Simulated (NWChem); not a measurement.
```tsv
	SMILES	formula	geometry optimised at
A	Cl[Se](Cl)(Cl)Cl	SeCl4	PBE0/def2-SVP
B	[Mg]([OH])[GeH3]	MgGeH4O	B3LYP/6-31G* (spherical d)
C	OBO	H3BO2	PBE0/def2-SVP
D	[Be]([CH3])[F]	CH3BeF	PBE0-D3(BJ)/def2-TZVP
```

Problem. Rank by static isotropic polarisability, lowest first, as NWChem gives it at PBE0/aug-cc-pVDZ. Flexible species stand in one conformer each, which need not be the lowest.

Solution. C (24.9 bohr³), D (28.0 bohr³), B (70.9 bohr³), A (99.9 bohr³)
